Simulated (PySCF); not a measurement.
BeCl, SMILES [Be+][Cl], charge +1. Heavy atoms are numbered as in [Be+:1][Cl:2].

Geometry: B3LYP-D3(BJ)/def2-TZVPD. The multiplicity is an assumed one; other spin states were not compared.

The numbers are results of M06-2X/def2-TZVPD in PySCF, not measurements.

Mulliken values depend strongly on the basis, most of all with diffuse functions as here. Atomic charges (e), one atom of each kind:

| atom | meta-Löwdin | IAO | Mulliken |
|---|---|---|---|
| Be1 | 1.54 | 1.71 | 0.52 |
| Cl2 | -0.54 | -0.71 | 0.48 |
